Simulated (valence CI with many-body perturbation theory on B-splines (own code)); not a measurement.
**Es⁹⁴⁺: electric-dipole lines**

Computed by relativistic CI+MBPT: three valence electrons over a frozen Dirac-Fock core [He], radial functions for each j: 11 s, 11 p, 9 d, 7 f, 5 g, 2 h, 1 i, with the one-electron correlation potential Σ1 (screened to all orders), the two-electron term Σ2, the three-electron term Σ3, Breit, model QED; selected single and double excitations, second order for the rest (own B-spline code, finite nucleus).

The last digits are not significant, and no measured levels were compared; by estimate large intervals hold to a few tenths of a per cent, small ones and those within an open d or f shell to about a per cent.

Lines 51 to 100 of 237 in falling wavelength, among levels below 2242.3 Ry, chosen from the strongest by gf and those to the six lowest levels. Wavelengths and rates use the calculated energies. Electric multipoles are in the length gauge, E1 and E2 with the static RPA response of the core. Weak lines are less certain than strong ones. Lines between different terms over intervals too small for the method are left out, as are lines whose strength nearly cancels. The highest levels of a list are the least certain.

Levels are named by their leading jj configuration (3d3/2^4 stands for four electrons in 3d with j = 3/2), which in mixed levels can hold well under half, so a name can repeat and another be missing. Letters in brackets count levels of one name in rising energy.

```csv
λ vac (Å),Upper,Lower,A (s⁻¹),S (a.u.)
6.573,(2s 2p1/2 3p3/2) J=3/2 [a],(2s 2p1/2 3s) J=1/2 [a],3.07e+13,1.72e-02
6.572,(2p1/2 2p3/2 3p3/2) J=5/2 [b],(2p1/2 2p3/2 3s) J=5/2,1.03e+13,8.70e-03
6.572,(2p1/2 2p3/2 3p3/2) J=3/2 [b],(2p1/2 2p3/2 3s) J=1/2,1.02e+13,5.71e-03
6.568,(2s^2 3p3/2) J=3/2,(2s^2 3s) J=1/2,3.36e+13,1.88e-02
6.565,(2s 2p1/2 3p3/2) J=5/2,(2s 2p1/2 3s) J=3/2,3.33e+13,2.79e-02
6.532,(2s 2p1/2 3p3/2) J=3/2 [b],(2s 2p1/2 3s) J=3/2,1.54e+13,8.46e-03
6.531,(2s 2p1/2 3d5/2) J=3/2,(2p1/2^2 3s) J=1/2,1.11e+13,6.09e-03
6.529,(2s 2p3/2 3p3/2) J=3/2 [b],(2s 2p3/2 3s) J=1/2,1.88e+13,1.04e-02
6.518,(2p1/2 2p3/2 3p3/2) J=3/2 [b],(2p1/2 2p3/2 3s) J=3/2 [a],1.18e+13,6.45e-03
6.504,(2s 2p3/2 3p3/2) J=1/2 [b],(2s 2p3/2 3s) J=1/2,2.75e+13,7.46e-03
6.473,(2s 2p3/2 3p3/2) J=5/2 [a],(2s 2p3/2 3s) J=5/2,1.87e+13,1.51e-02
6.468,(2p1/2 2p3/2 3p3/2) J=1/2 [b],(2p1/2 2p3/2 3s) J=3/2 [b],2.10e+13,5.62e-03
2.240,(2s 2p1/2 4s) J=1/2 [a],(2s 2p1/2 3p3/2) J=3/2 [a],2.95e+14,3.28e-03
2.239,(2s 2p1/2 4s) J=3/2,(2s 2p1/2 3p3/2) J=5/2,2.23e+14,4.94e-03
2.238,(2s^2 4s) J=1/2,(2s^2 3p3/2) J=3/2,3.06e+14,3.38e-03
2.237,(2p1/2^2 4s) J=1/2,(2p1/2^2 3p3/2) J=3/2,2.01e+14,2.22e-03
2.023,(2s^2 4f7/2) J=7/2,(2s^2 3d5/2) J=5/2,9.94e+14,3.25e-02
1.985,(2s 2p3/2^2) J=5/2,(2s^2 2p3/2) J=3/2,6.46e+13,1.49e-03
1.972,(2p1/2 2p3/2^2) J=3/2,(2s 2p1/2 2p3/2) J=1/2,1.65e+14,2.50e-03
1.971,(2p1/2 2p3/2^2) J=3/2,(2s 2p1/2 2p3/2) J=3/2 [b],1.99e+13,3.01e-04
1.965,(2p1/2 2p3/2^2) J=5/2,(2s 2p1/2 2p3/2) J=3/2 [b],2.04e+14,4.60e-03
1.957,(2p1/2 2p3/2 3s) J=3/2 [b],(2s 2p1/2 3s) J=1/2 [b],1.54e+14,2.28e-03
1.957,(2p3/2^3) J=3/2,(2s 2p3/2^2) J=3/2,4.09e+14,6.06e-03
1.957,(2p1/2 2p3/2 3p3/2) J=7/2,(2s 2p1/2 3p3/2) J=5/2,2.00e+14,5.93e-03
1.955,(2s 2p1/2 4d3/2) J=5/2,(2s 2p1/2 3p3/2) J=5/2,7.56e+13,1.67e-03
1.955,(2p1/2 2p3/2 3d3/2) J=5/2,(2s 2p1/2 3d3/2) J=5/2,9.98e+13,2.21e-03
1.950,(2p1/2 2p3/2 3p1/2) J=5/2,(2s 2p1/2 3p1/2) J=3/2,2.02e+14,4.44e-03
1.949,(2p1/2 2p3/2 3p1/2) J=3/2 [b],(2s 2p1/2 3p1/2) J=1/2 [b],2.01e+14,2.94e-03
1.949,(2s 2p3/2 3p3/2) J=5/2 [b],(2s^2 3p3/2) J=3/2,2.59e+14,5.67e-03
1.949,(2p1/2 2p3/2 3p3/2) J=5/2 [a],(2s 2p1/2 3p3/2) J=3/2 [a],1.45e+14,3.18e-03
1.945,(2s 2p3/2 3d3/2) J=3/2 [b],(2s^2 3d3/2) J=3/2,2.71e+14,3.93e-03
1.944,(2p1/2 2p3/2 3s) J=5/2,(2s 2p1/2 3s) J=3/2,1.99e+14,4.34e-03
1.944,(2s 2p3/2 3p1/2) J=1/2,(2s^2 3p1/2) J=1/2,2.77e+14,2.01e-03
1.943,(2s 2p3/2 3p1/2) J=3/2 [b],(2s^2 3p1/2) J=1/2,2.71e+14,3.93e-03
1.943,(2s 2p3/2 3s) J=1/2,(2s^2 3s) J=1/2,2.79e+14,2.02e-03
1.943,(2p1/2 2p3/2 3p1/2) J=3/2 [a],(2s 2p1/2 3p1/2) J=1/2 [a],1.16e+14,1.67e-03
1.942,(2p1/2 2p3/2 3d3/2) J=3/2,(2s 2p1/2 3d3/2) J=3/2 [a],1.46e+14,2.11e-03
1.941,(2s 2p1/2 2p3/2) J=3/2 [b],(2s^2 2p1/2) J=1/2,2.71e+14,3.91e-03
1.940,(2s 2p1/2 2p3/2) J=1/2,(2s^2 2p1/2) J=1/2,2.83e+14,2.04e-03
1.940,(2s 2p3/2 3p3/2) J=3/2 [b],(2s^2 3p3/2) J=3/2,2.98e+14,4.30e-03
1.939,(2p1/2^2 2p3/2) J=3/2,(2s 2p1/2^2) J=1/2,2.03e+14,2.93e-03
1.939,(2s 2p3/2 3d3/2) J=1/2 [b],(2s^2 3d3/2) J=3/2,2.69e+14,1.94e-03
1.939,(2s 2p3/2 3s) J=3/2 [b],(2s^2 3s) J=1/2,2.60e+14,3.74e-03
1.938,(2p1/2 2p3/2 3s) J=3/2 [a],(2s 2p1/2 3s) J=1/2 [a],1.65e+14,2.37e-03
1.937,(2s 2p3/2 3p3/2) J=1/2 [b],(2s^2 3p3/2) J=3/2,2.34e+14,1.68e-03
1.937,(2p1/2 2p3/2^2) J=1/2,(2s 2p1/2 2p3/2) J=3/2 [b],2.85e+14,2.04e-03
1.934,(2p1/2 2p3/2^2) J=3/2,(2s 2p1/2 2p3/2) J=5/2,2.18e+13,3.11e-04
1.933,(2s 2p3/2^2) J=1/2,(2s^2 2p3/2) J=3/2,2.15e+14,1.53e-03
1.932,(2s 2p3/2^2) J=3/2,(2s^2 2p3/2) J=3/2,4.17e+14,5.94e-03
1.929,(2p1/2 2p3/2^2) J=5/2,(2s 2p1/2 2p3/2) J=5/2,1.95e+14,4.14e-03
```

Cost: the calculation behind this took 2.3 min (wall time) on one thread of Arm Neoverse V2. The host was shared, so the time is rough.
